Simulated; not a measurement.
Computed with an electronic-structure code on PBE0-D4/def2-TZVP structures; ΔE is electronic, products minus reactants. CCSD(T)/CBS is the MP2 limit (def2-TZVPP, def2-QZVPP) plus CCSD(T) − MP2 in def2-TZVPP, frozen cores. DFT in def2-TZVPP. One conformer a species, not always the lowest.

Reaction (formal exchange of groups at the Si–C bond): `NC[SiH2]Cl` + `C[SiH](N)S` → `C[SiH](S)[SiH2]Cl` + `NCN`

CCSD(T)/CBS gives +1.11 eV.

Q: Another level gave +0.95 eV. Which?
A. ωB97X-V/def2-TZVPP
B. SCS-MP2/def2-TZVPP
C. PBE0-D4/def2-TZVPP
D. PBE/def2-TZVPP

A: C. PBE0-D4 0.95, ωB97X-V 1.06, PBE 0.89, SCS-MP2/def2-TZVPP 1.16 eV.

Largest T1 diagnostic among the species: 0.011.

From PBE to PBE0 (25 % exact exchange), in def2-TZVPP and without D4, ΔE moves by +0.08 eV.

CCSD(T)/CBS has its own doubt, a few kJ/mol and more with outer-core shells, so smaller differences from it don't rank the levels.

Wall times of runs on species here: PBE0-D4/def2-TZVP vibrational analysis (2 runs), 65 s to 2 min each. They ran on 2 threads of Arm Neoverse V1 or Intel Xeon Platinum 8581C. Shared hosts; development build.
